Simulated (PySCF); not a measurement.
**Correlation energy of At (astatine, neutral)**

[Xe] 4f14 5d10 6s2 6p4 7s1, high-spin 4P determinant (an excited configuration). Calculation: PySCF 2.14, in aug-cc-pVTZ-PP with ECP60MDF (6s5p4d2f, 55 functions); a scalar-relativistic core potential. Frozen: 5s2 5p6 5d10; 7 electrons correlated.

```json
{"level": "CCSD", "correlation energy (mhartree)": "-103.71"}
{"level": "(T)", "correlation energy (mhartree)": "-3.48"}
{"level": "CCSD(T)", "correlation energy (mhartree)": "-107.19"}
```

Diagnostics: T1 = 0.012, D1 = 0.0382, largest double amplitude 0.045.

Problem. Is a single reference adequate?

Solution. Yes, within this model without spin-orbit coupling: T1 lies below 0.03 and no double amplitude reaches 0.07.

Spin-orbit coupling is strong in this species, so the high-spin LS determinant is a model state.
